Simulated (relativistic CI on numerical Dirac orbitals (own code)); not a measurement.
# Sensitivity of the levels of Db⁸⁷⁺ to α and to the nuclear radius

Calculated at this level of theory: Dirac-Coulomb-Breit CI, KLI orbitals optimised for each configuration, derivatives by finite differences, unscaled Slater integrals, QED left out (own radial code, finite nucleus).

Configurations in the expansion (outside the closed core [Ne]): 3s²3p⁶, 3s²3p⁵3d, 3s²3p⁴3d², 3s3p⁶3d, 3p⁶3d², 3s3p⁵3d², 3s²3p⁴3d4s, 3s²3p⁵4s. Levels of other configurations are missing.

With x = (α/α₀)² − 1 an excitation energy changes as ω = ω₀ + qx; K = 2q/ω₀ is the relative enhancement. Terms are leading LS components, so labels can repeat. The field-shift factor is F = δν/δ⟨r²⟩ for the transition from the lowest level.

Lowest level 3s²3p⁶ ¹S0.

| Level | ω₀ (cm⁻¹) | q (cm⁻¹) | K | F (GHz/fm²) |
| --- | --- | --- | --- | --- |
| 3s²3p⁵3d ³P°0 | 3146544 | 354800 | 0.226 | 353 |
| 3s²3p⁵3d ³P°1 | 3307053 | 360500 | 0.218 | 366 |
| 3s²3p⁵3d ³F°3 | 3320885 | 322800 | 0.194 | 374 |
| 3s²3p⁵3d ³D°2 | 3382066 | 345200 | 0.204 | 367 |
| 3s²3p⁵3d ³F°4 | 6402492 | 3.639e+06 | 1.14 | 922 |
| 3s²3p⁴3d² ⁵D0 | 6408380 | 743600 | 0.232 | 812 |
| 3s²3p⁵3d ¹D°2 | 6475077 | 3.665e+06 | 1.13 | 888 |
| 3s²3p⁴3d² ⁵D1 | 6530287 | 748400 | 0.229 | 801 |
| 3s²3p⁴3d² ³F3 | 6536002 | 715600 | 0.219 | 819 |
| 3s²3p⁴3d² ³F2 | 6579400 | 741300 | 0.225 | 798 |
| 3s²3p⁴3d² ³G4 | 6588043 | 694400 | 0.211 | 821 |
| 3s²3p⁵3d ³D°3 | 6612382 | 3.667e+06 | 1.11 | 902 |
| 3s²3p⁴3d² ³F2 | 6760284 | 754100 | 0.223 | 789 |

At this charge energies of transitions that change n are usually good to better than 1 %, and those within a shell (Δn = 0) to a few per cent.
